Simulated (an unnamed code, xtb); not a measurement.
One start relaxed at several levels (xtb for GFN2-xTB, else the unnamed code in def2-TZVP with def2 ECPs; correlated levels with the program's default frozen cores; the unnamed code runs restricted): SnHF, start shape: bent 150.

```xyz
3

Sn    -0.1048    -0.1492    -0.2817
H     -0.0541     1.3874    -1.1088
F      0.1589    -1.2383     1.3905
```
Charge 0, spin multiplicity 1.

Bonds are judged by distance (1.2 times the sum of covalent radii, 1.32 for bridging hydrogen, 1.5 where pieces are held stiffly; atoms across a flat four-ring of two O, N, S or halogen bridges, and doubly bridged s-block atoms, are not joined).

| level | first stationary point | lowering from it (kcal/mol) | final structure | point group | F–Sn bonds (Å) | Sn–H bonds (Å) | lowest mode (cm⁻¹) | rough cost (core-s, shared machine) |
|---|---|---|---|---|---|---|---|---|
| GFN2-xTB | minimum | 0.0 | same bonds, bent, 98° | Cs | 2.045 | 1.912 | 338 | - |
| HF | minimum | 0.0 | same bonds, bent, 94° | Cs | 1.921 | 1.769 | 619 | 10 |
| MP2 | minimum | 0.0 | same bonds, bent, 93° | Cs | 1.941 | 1.760 | 596 | 50 |
| CCSD(T) | minimum | 0.0 | same bonds, bent, 93° | Cs | (withheld) | (withheld) | (withheld) | 500 |

Task: Estimate the withheld CCSD(T) entries.

Result: 
- CCSD(T), F–Sn bonds (Å): 1.940
- CCSD(T), Sn–H bonds (Å): 1.771
- CCSD(T), lowest mode (cm⁻¹): 597

CCSD(T): Frozen orbitals beyond the core potentials: 5.
